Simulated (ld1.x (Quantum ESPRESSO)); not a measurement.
**PBE PAW dataset for europium, fully relativistic all-electron reference.**

The input file (ld1.x (Quantum ESPRESSO) 7.5):

```
&input
   title='Eu', zed=63., rel=2, dft='PBE', iswitch=3,
   config='[Xe] 4f7 5d0.5 6s1.5 6p0', rel_dist='average',
   nld=7, rlderiv=3.30, eminld=-5.0, emaxld=5.0, deld=0.02
 /
 &inputp
   pseudotype=3, lpaw=.true., tm=.true., lloc=-1, rcloc=2.70,
   nlcc=.false.,
   which_augfun='PSQ', rmatch_augfun_nc=.true.,
   file_pseudopw='Eu.UPF', file_wfcaegen='ae.wfc', file_wfcncgen='nc.wfc', file_beta='beta', file_chi='chi', file_wfcusgen='us.wfc'
 /
8
5S  1  0   2.00   0.00  2.05  2.25  0.0
6S  2  0   1.50   0.00  2.05  2.25  0.0
5P  2  1   6.00   0.00  2.20  3.05  0.0
6P  3  1   0.00   0.00  2.20  3.05  0.0
5D  3  2   0.50   0.00  2.10  2.85  0.0
5D  3  2   0.00   0.40  2.10  2.85  0.0
4F  4  3   7.00   0.00  0.80  0.90  0.0
4F  4  3   0.00   0.15  0.80  0.90  0.0
 &test
   configts(1)='4f7 5s2 5p6 5d0.5 6s1.5 6p0'
 /
```

Command:

```bash
ld1.x < Eu.in > Eu.out
```

The program printed (shortened: banner, matrices, multipoles, cross overlaps and the repeated all-electron block are left out):

```
Program LD1 v.7.5
 classical turning point too close to mesh           4           3           3
 classical turning point too close to mesh           4           3          -4
 classical turning point too close to mesh           5           2           2
 classical turning point too close to mesh           5           2          -3
     --------------------------- All-electron run ----------------------------

     Eu
     dirac relativistic calculation

     atomic number is 63.00
     dft =PBE   lsd =0 sic =0 latt =0  beta=0.20 tr2=1.0E-14
     Exchange-correlation= PBE
                           (   1   4   3   4   0   0   0)
     mesh =1261 r(mesh) = 100.16965 a.u. xmin = -7.00 dx = 0.01250
     1 Ry =  13.60569312 eV, c = 137.03599908

     n l j   nl                  e(Ry)          e(Ha)          e(eV)
     Spin orbit split results
     1 0 0.5 1S 1( 2.00)     -3551.5634     -1775.7817    -48321.4819
     2 0 0.5 2S 1( 2.00)      -582.8861      -291.4430     -7930.5691
     2 1 0.5 2P 1( 2.00)      -552.9391      -276.4696     -7523.1199
     2 1 1.5 2P 1( 4.00)      -505.3077      -252.6538     -6875.0613
     3 0 0.5 3S 1( 2.00)      -128.2367       -64.1183     -1744.7490
     3 1 0.5 3P 1( 2.00)      -115.3137       -57.6568     -1568.9225
     3 1 1.5 3P 1( 4.00)      -105.6039       -52.8019     -1436.8139
     4 0 0.5 4S 1( 2.00)       -25.4276       -12.7138      -345.9598
     4 1 0.5 4P 1( 2.00)       -20.4369       -10.2184      -278.0576
     4 1 1.5 4P 1( 4.00)       -18.2944        -9.1472      -248.9080
     3 2 1.5 3D 1( 4.00)       -83.2612       -41.6306     -1132.8264
     3 2 2.5 3D 1( 6.00)       -81.1487       -40.5743     -1104.0842
     5 0 0.5 5S 1( 2.00)        -3.2342        -1.6171       -44.0041
     5 1 0.5 5P 1( 2.00)        -1.9020        -0.9510       -25.8776
     5 1 1.5 5P 1( 4.00)        -1.6246        -0.8123       -22.1037
     4 2 1.5 4D 1( 4.00)       -10.0842        -5.0421      -137.2028
     4 2 2.5 4D 1( 6.00)        -9.6998        -4.8499      -131.9723
     4 3 2.5 4F 1( 3.00)        -0.1852        -0.0926        -2.5193
     4 3 3.5 4F 1( 4.00)        -0.1400        -0.0700        -1.9044
     5 2 1.5 5D 1( 0.20)        -0.1005        -0.0502        -1.3671
     5 2 2.5 5D 1( 0.30)        -0.0883        -0.0442        -1.2015
     6 0 0.5 6S 1( 1.50)        -0.2523        -0.1262        -3.4329
     6 1 0.5 6P 1( 0.00)        -0.0911        -0.0456        -1.2398
     6 1 1.5 6P 1( 0.00)        -0.0784        -0.0392        -1.0666
     Averaged results
     1 0     1S 1( 2.00)     -3551.5634     -1775.7817    -48321.4819
     2 0     2S 1( 2.00)      -582.8861      -291.4430     -7930.5691
     2 1     2P 1( 6.00)      -521.1848      -260.5924     -7091.0808
     3 0     3S 1( 2.00)      -128.2367       -64.1183     -1744.7490
     3 1     3P 1( 6.00)      -108.8405       -54.4202     -1480.8501
     4 0     4S 1( 2.00)       -25.4276       -12.7138      -345.9598
     4 1     4P 1( 6.00)       -19.0086        -9.5043      -258.6245
     3 2     3D 1(10.00)       -81.9937       -40.9968     -1115.5811
     5 0     5S 1( 2.00)        -3.2342        -1.6171       -44.0041
     5 1     5P 1( 6.00)        -1.7170        -0.8585       -23.3616
     4 2     4D 1(10.00)        -9.8536        -4.9268      -134.0645
     4 3     4F 1( 7.00)        -0.1593        -0.0797        -2.1679
     5 2     5D 1( 0.50)        -0.0932        -0.0466        -1.2678
     6 0     6S 1( 1.50)        -0.2523        -0.1262        -3.4329
     6 1     6P 1( 0.00)        -0.0826        -0.0413        -1.1244

     final scf error:  4.6E-15 reached in  33 iterations

     Etot =  -21704.249503 Ry,  -10852.124752 Ha, -295301.358209 eV

     Ekin =   23603.070594 Ry,   11801.535297 Ha,  321136.135266 eV
     Encl =  -53267.183562 Ry,  -26633.591781 Ha, -724736.953070 eV
     Eh   =    8446.303371 Ry,    4223.151685 Ha,  114917.811686 eV
     Exc  =    -486.439907 Ry,    -243.219953 Ha,   -6618.352091 eV

     normalization and overlap integrals

     s(1S/1S) =  1.000000  <r> =   0.0223  <r2> =    0.0007  r(max) =   0.0142
     s(2S/2S) =  1.000000  <r> =   0.0946  <r2> =    0.0106  r(max) =   0.0806
     s(2P/2P) =  1.000000  <r> =   0.0791  <r2> =    0.0077  r(max) =   0.0612
     s(2P/2P) =  1.000000  <r> =   0.0858  <r2> =    0.0090  r(max) =   0.0668
     s(3S/3S) =  1.000000  <r> =   0.2491  <r2> =    0.0711  r(max) =   0.2304
     s(3P/3P) =  1.000000  <r> =   0.2388  <r2> =    0.0663  r(max) =   0.2164
     s(3P/3P) =  1.000000  <r> =   0.2517  <r2> =    0.0735  r(max) =   0.2275
     s(4S/4S) =  1.000000  <r> =   0.5659  <r2> =    0.3617  r(max) =   0.5256
     s(4P/4P) =  1.000000  <r> =   0.5791  <r2> =    0.3818  r(max) =   0.5323
     s(4P/4P) =  1.000000  <r> =   0.6084  <r2> =    0.4211  r(max) =   0.5595
     s(3D/3D) =  1.000000  <r> =   0.2236  <r2> =    0.0589  r(max) =   0.1817
     s(3D/3D) =  1.000000  <r> =   0.2276  <r2> =    0.0609  r(max) =   0.1863
     s(5S/5S) =  1.000000  <r> =   1.3828  <r2> =    2.1542  r(max) =   1.2298
     s(5P/5P) =  1.000000  <r> =   1.5656  <r2> =    2.7915  r(max) =   1.3592
     s(5P/5P) =  1.000000  <r> =   1.6669  <r2> =    3.1692  r(max) =   1.4288
     s(4D/4D) =  1.000000  <r> =   0.6480  <r2> =    0.4877  r(max) =   0.5666
     s(4D/4D) =  1.000000  <r> =   0.6585  <r2> =    0.5035  r(max) =   0.5737
     s(4F/4F) =  1.000000  <r> =   0.9709  <r2> =    1.3335  r(max) =   0.5882
     s(4F/4F) =  1.000000  <r> =   0.9952  <r2> =    1.4254  r(max) =   0.5956
     s(5D/5D) =  1.000000  <r> =   3.4691  <r2> =   15.5093  r(max) =   2.1584
     s(5D/5D) =  1.000000  <r> =   3.6441  <r2> =   17.1721  r(max) =   2.2409
     s(6S/6S) =  1.000000  <r> =   4.3435  <r2> =   21.5219  r(max) =   3.6487
     s(6P/6P) =  1.000000  <r> =   5.9873  <r2> =   41.4915  r(max) =   4.8640
     s(6P/6P) =  1.000000  <r> =   6.3730  <r2> =   46.9835  r(max) =   5.1134

     ------------------------ End of All-electron run ------------------------

     --------------------- Generating PAW atomic setup --------------------

      Generating local potential from pseudized AE potential:
      Matching radius rcloc =   2.7000

      Local pseudo, rcloc= 2.669 Estimated cut-off energy=     3.50 Ry

      Computing core charge for PAW:

       r > 0.87 : true rho core
       r < 0.87 : rho core = a sin(br)/r    a=  34.82  b=   3.07

      Integrated core pseudo-charge :  13.00

     Fully relativistic calculation: |psi|^2

     Wfc 5S LC norm =  0.99975080 SC norm =  0.00024918 missing  0.00000002
     Speed at rcutus      0.481 a.u.,  v/c =  0.003509,  (v/c)^2 = -0.00001231

     Wfc 6S LC norm =  0.99997633 SC norm =  0.00002210 missing  0.00000157
     Speed at rcutus      0.348 a.u.,  v/c =  0.002542,  (v/c)^2 =  0.00000646

     Wfc 5P LC norm =  0.99980602 SC norm =  0.00019394 missing  0.00000004
     Speed at rcutus      0.221 a.u.,  v/c =  0.001612,  (v/c)^2 = -0.00000260

     Wfc 5P LC norm =  0.99982811 SC norm =  0.00017171 missing  0.00000018
     Speed at rcutus      0.232 a.u.,  v/c =  0.001696,  (v/c)^2 = -0.00000288

     Wfc 6P LC norm =  0.99998839 SC norm =  0.00001120 missing  0.00000041
     Speed at rcutus      0.245 a.u.,  v/c =  0.001785,  (v/c)^2 =  0.00000318

     Wfc 6P LC norm =  0.99998967 SC norm =  0.00000844 missing  0.00000189
     Speed at rcutus      0.206 a.u.,  v/c =  0.001502,  (v/c)^2 =  0.00000226

     Wfc 5D LC norm =  0.99995455 SC norm =  0.00004531 missing  0.00000014
     Speed at rcutus      0.451 a.u.,  v/c =  0.003293,  (v/c)^2 =  0.00001084

     Wfc 5D LC norm =  0.99995859 SC norm =  0.00003800 missing  0.00000340
     Speed at rcutus      0.449 a.u.,  v/c =  0.003276,  (v/c)^2 =  0.00001073

     Wfc 4F LC norm =  0.99953074 SC norm =  0.00046926 missing  0.00000000
     Speed at rcutus      3.337 a.u.,  v/c =  0.024354,  (v/c)^2 =  0.00059310

     Wfc 4F LC norm =  0.99954215 SC norm =  0.00045766 missing  0.00000019
     Speed at rcutus      3.336 a.u.,  v/c =  0.024344,  (v/c)^2 =  0.00059264
      Wfc-us  5S rcutus= 2.241  Estimated cut-off energy=    11.00 Ry
      Wfc-us  6S rcutus= 2.241  Estimated cut-off energy=    22.13 Ry
      Wfc-us  5P rcutus= 3.025  Estimated cut-off energy=     9.64 Ry
      Wfc-us  5P rcutus= 3.025  Estimated cut-off energy=     9.52 Ry
      Wfc-us  6P rcutus= 3.025  Estimated cut-off energy=    18.08 Ry
      Wfc-us  6P rcutus= 3.025  Estimated cut-off energy=    17.85 Ry
      Wfc-us  5D rcutus= 2.877  Estimated cut-off energy=    13.64 Ry
      Wfc-us  5D rcutus= 2.877  Estimated cut-off energy=    13.60 Ry
      Wfc-us  5D rcutus= 2.877  Estimated cut-off energy=    15.90 Ry
      Wfc-us  5D rcutus= 2.877  Estimated cut-off energy=    15.62 Ry
      Wfc-us  4F rcutus= 0.911  Estimated cut-off energy=   187.52 Ry
      Wfc-us  4F rcutus= 0.911  Estimated cut-off energy=   187.40 Ry
      Wfc-us  4F rcutus= 0.911  Estimated cut-off energy=   188.89 Ry
      Wfc-us  4F rcutus= 0.911  Estimated cut-off energy=   188.55 Ry

     Required augmentation: PSQ   radius:    3.050000

     Q pseudized with Bessel functions
     Expected ecutrho=    1105.1422 due to l1=  3   l2=  3

     Estimated PAW energy = -644.313894 Ryd

     ------------------- End of pseudopotential generation -------------------

 classical turning point too close to mesh           4           3           3
 classical turning point too close to mesh           4           3          -4
 classical turning point too close to mesh           5           2           2
 classical turning point too close to mesh           5           2          -3
     Computing logarithmic derivative in   3.28096
     Computing logarithmic derivative in   3.28096
     Computing the partial wave expansion
     R is outside the sphere for l=    0 j= 0.50
     R is outside the sphere for l=    0 j= 0.50
     R is outside the sphere for l=    1 j= 0.50
     R is outside the sphere for l=    1 j= 0.50
     R is outside the sphere for l=    1 j= 1.50
     R is outside the sphere for l=    1 j= 1.50
     R is outside the sphere for l=    2 j= 1.50
     R is outside the sphere for l=    2 j= 1.50
     R is outside the sphere for l=    2 j= 2.50
     R is outside the sphere for l=    2 j= 2.50
     R is outside the sphere for l=    3 j= 2.50
     R is outside the sphere for l=    3 j= 2.50
     R is outside the sphere for l=    3 j= 3.50
     R is outside the sphere for l=    3 j= 3.50

     ---------------------- Testing the pseudopotential ----------------------

     Eu
     dirac relativistic calculation

     atomic number is 63.00   valence charge is 17.00
     dft = SLA  PW   PBX  PBC   lsd =0 sic =0 latt =0  beta=0.20 tr2=1.0E-14
     mesh =1261 r(mesh) = 100.16965 xmin = -7.00 dx = 0.01250

     n l  j  nl             e AE (Ry)       e PS (Ry)    De AE-PS (Ry)
     4 3 2.5 4F   1( 3.00)       -0.18517       -0.18517        0.00000
     4 3 3.5 4F   1( 4.00)       -0.13997       -0.13997        0.00000
     1 0 0.5 5S   1( 2.00)       -3.23424       -3.23424       -0.00000
     2 1 0.5 5P   1( 2.00)       -1.90197       -1.90197        0.00000
     2 1 1.5 5P   1( 4.00)       -1.62459       -1.62459        0.00000
     3 2 1.5 5D   1( 0.20)       -0.10048       -0.10048       -0.00000
     3 2 2.5 5D   1( 0.30)       -0.08831       -0.08831        0.00000
     2 0 0.5 6S   1( 1.50)       -0.25231       -0.25231        0.00000
     3 1 0.5 6P   1( 0.00)       -0.09113       -0.09113       -0.00000
     3 1 1.5 6P   1( 0.00)       -0.07840       -0.07840        0.00000

     eps = 1.4E-16  iter =  6

     Etot =  -21704.249503 Ry,  -10852.124752 Ha, -295301.358209 eV
     Etotps =  -644.313893 Ry,    -322.156946 Ha,   -8766.337099 eV

     Ekin =     372.251362 Ry,     186.125681 Ha,    5064.737791 eV
     Encl =    -708.002841 Ry,    -354.001420 Ha,   -9632.869378 eV
     Ehrt =     177.877494 Ry,      88.938747 Ha,    2420.146600 eV
     Ecxc =    -486.439908 Ry,    -243.219954 Ha,   -6618.352112 eV

     ---------------------- End of pseudopotential test ----------------------
```

Generation and configuration tests took about 3.7 s on one core of a shared server CPU.

Transferability test of the new file with ld1.x, input:

```
&input
   title='Eu', zed=63., rel=2, dft='PBE', iswitch=2,
   config='[Xe] 4f7 5d0.5 6s1.5 6p0', rel_dist='average'
 /
 &test
   file_pseudo='Eu.UPF', nconf=8,
   configts(1)='4f7 5s2 5p6 5d0.5 6s1.5 6p0',
   configts(2)='4f7 5s2 5p6 5d0 6s2 6p0',
   configts(3)='4f7 5s2 5p6 5d0 6s1 6p0',
   configts(4)='4f7 5s2 5p6 5d0 6s0 6p0',
   configts(5)='4f7 5s2 5p6 5d0 6s1.5 6p0',
   configts(6)='4f7 5s2 5p6 5d0 6s0 6p2',
   configts(7)='4f6 5s2 5p6 5d0 6s2 6p0',
   configts(8)='4f5 5s2 5p6 5d0 6s0 6p0'
 /
```

```bash
ld1.x < Eu.test.in > Eu.test.out
```

Pseudopotential blocks of its output, shortened (energy terms left out):

```
     ---------------------- Testing the pseudopotential ----------------------

     n l  j  nl             e AE (Ry)       e PS (Ry)    De AE-PS (Ry)
     4 3 2.5 4F   1( 3.00)       -0.18517       -0.18517        0.00000
     4 3 3.5 4F   1( 4.00)       -0.13997       -0.13997        0.00000
     1 0 0.5 5S   1( 2.00)       -3.23424       -3.23424       -0.00000
     2 1 0.5 5P   1( 2.00)       -1.90197       -1.90197        0.00000
     2 1 1.5 5P   1( 4.00)       -1.62459       -1.62459        0.00000
     3 2 1.5 5D   1( 0.20)       -0.10048       -0.10048       -0.00000
     3 2 2.5 5D   1( 0.30)       -0.08831       -0.08831        0.00000
     2 0 0.5 6S   1( 1.50)       -0.25231       -0.25231        0.00000
     3 1 0.5 6P   1( 0.00)       -0.09113       -0.09113       -0.00000
     3 1 1.5 6P   1( 0.00)       -0.07840       -0.07840        0.00000

     eps = 9.9E-17  iter =  6

     Etot =  -21704.249503 Ry,  -10852.124752 Ha, -295301.358209 eV
     Etotps =  -644.313893 Ry,    -322.156946 Ha,   -8766.337099 eV

     ---------------------- End of pseudopotential test ----------------------

          ---------------------- Testing the pseudopotential ----------------------

     n l  j  nl             e AE (Ry)       e PS (Ry)    De AE-PS (Ry)
     4 3 2.5 4F   1( 3.00)       -0.22497       -0.22004       -0.00493
     4 3 3.5 4F   1( 4.00)       -0.17970       -0.17481       -0.00490
     1 0 0.5 5S   1( 2.00)       -3.27757       -3.27328       -0.00430
     2 1 0.5 5P   1( 2.00)       -1.94318       -1.93899       -0.00419
     2 1 1.5 5P   1( 4.00)       -1.66450       -1.66031       -0.00419
     3 2 1.5 5D   1( 0.00)       -0.12269       -0.12060       -0.00209
     3 2 2.5 5D   1( 0.00)       -0.10936       -0.10742       -0.00194
     2 0 0.5 6S   1( 2.00)       -0.26631       -0.26623       -0.00008
     3 1 0.5 6P   1( 0.00)       -0.09797       -0.09524       -0.00273
     3 1 1.5 6P   1( 0.00)       -0.08394       -0.08115       -0.00279

     eps = 6.7E-15  iter = 17

     Etot =  -21704.327313 Ry,  -10852.163656 Ha, -295302.416859 eV
     Etotps =  -644.392150 Ry,    -322.196075 Ha,   -8767.401850 eV
     dEtot_ae =      -0.077809 Ry
     dEtot_ps =      -0.078258 Ry,   Delta E=       0.000448 Ry

     ---------------------- End of pseudopotential test ----------------------

          ---------------------- Testing the pseudopotential ----------------------

     n l  j  nl             e AE (Ry)       e PS (Ry)    De AE-PS (Ry)
     4 3 2.5 4F   1( 3.00)       -0.67904       -0.67149       -0.00755  !
     4 3 3.5 4F   1( 4.00)       -0.63365       -0.62616       -0.00749  !
     1 0 0.5 5S   1( 2.00)       -3.73636       -3.73045       -0.00591  !
     2 1 0.5 5P   1( 2.00)       -2.40130       -2.39555       -0.00575  !
     2 1 1.5 5P   1( 4.00)       -2.12187       -2.11617       -0.00571  !
     3 2 1.5 5D   1( 0.00)       -0.53428       -0.53059       -0.00369
     3 2 2.5 5D   1( 0.00)       -0.51673       -0.51318       -0.00354
     2 0 0.5 6S   1( 1.00)       -0.62654       -0.62599       -0.00055
     3 1 0.5 6P   1( 0.00)       -0.40974       -0.40358       -0.00616  !
     3 1 1.5 6P   1( 0.00)       -0.38526       -0.37986       -0.00540  !

     eps = 2.8E-15  iter = 18

     Etot =  -21703.884807 Ry,  -10851.942404 Ha, -295296.396262 eV
     Etotps =  -643.949917 Ry,    -321.974959 Ha,   -8761.384957 eV
     dEtot_ae =       0.364696 Ry
     dEtot_ps =       0.363976 Ry,   Delta E=       0.000721 Ry

     ---------------------- End of pseudopotential test ----------------------

          ---------------------- Testing the pseudopotential ----------------------

     n l  j  nl             e AE (Ry)       e PS (Ry)    De AE-PS (Ry)
     4 3 2.5 4F   1( 3.00)       -1.21134       -1.19952       -0.01182  !
     4 3 3.5 4F   1( 4.00)       -1.16575       -1.15402       -0.01172  !
     1 0 0.5 5S   1( 2.00)       -4.27396       -4.26545       -0.00851  !
     2 1 0.5 5P   1( 2.00)       -2.93596       -2.92756       -0.00839  !
     2 1 1.5 5P   1( 4.00)       -2.65434       -2.64599       -0.00835  !
     3 2 1.5 5D   1( 0.00)       -1.01347       -1.00679       -0.00668  !
     3 2 2.5 5D   1( 0.00)       -0.99201       -0.98549       -0.00653  !
     2 0 0.5 6S   1( 0.00)       -1.02610       -1.02471       -0.00139
     3 1 0.5 6P   1( 0.00)       -0.75401       -0.74337       -0.01063  !
     3 1 1.5 6P   1( 0.00)       -0.71591       -0.71659        0.00068

     eps = 1.0E-15  iter = 12

     Etot =  -21703.059015 Ry,  -10851.529508 Ha, -295285.160792 eV
     Etotps =  -643.125146 Ry,    -321.562573 Ha,   -8750.163377 eV
     dEtot_ae =       1.190488 Ry
     dEtot_ps =       1.188747 Ry,   Delta E=       0.001742 Ry

     ---------------------- End of pseudopotential test ----------------------

          ---------------------- Testing the pseudopotential ----------------------

     n l  j  nl             e AE (Ry)       e PS (Ry)    De AE-PS (Ry)
     4 3 2.5 4F   1( 3.00)       -0.44113       -0.43515       -0.00598  !
     4 3 3.5 4F   1( 4.00)       -0.39581       -0.38987       -0.00594  !
     1 0 0.5 5S   1( 2.00)       -3.49595       -3.49103       -0.00492
     2 1 0.5 5P   1( 2.00)       -2.16143       -2.15665       -0.00479
     2 1 1.5 5P   1( 4.00)       -1.88252       -1.87776       -0.00476
     3 2 1.5 5D   1( 0.00)       -0.31883       -0.31610       -0.00274
     3 2 2.5 5D   1( 0.00)       -0.30329       -0.30070       -0.00259
     2 0 0.5 6S   1( 1.50)       -0.44057       -0.44032       -0.00026
     3 1 0.5 6P   1( 0.00)       -0.24753       -0.24328       -0.00425
     3 1 1.5 6P   1( 0.00)       -0.22824       -0.22398       -0.00426

     eps = 5.9E-15  iter = 21

     Etot =  -21704.151132 Ry,  -10852.075566 Ha, -295300.019796 eV
     Etotps =  -644.216052 Ry,    -322.108026 Ha,   -8765.005913 eV
     dEtot_ae =       0.098372 Ry
     dEtot_ps =       0.097840 Ry,   Delta E=       0.000531 Ry

     ---------------------- End of pseudopotential test ----------------------
```

The test run then stopped with an error in new_paw_hamiltonian: “negative rho”.
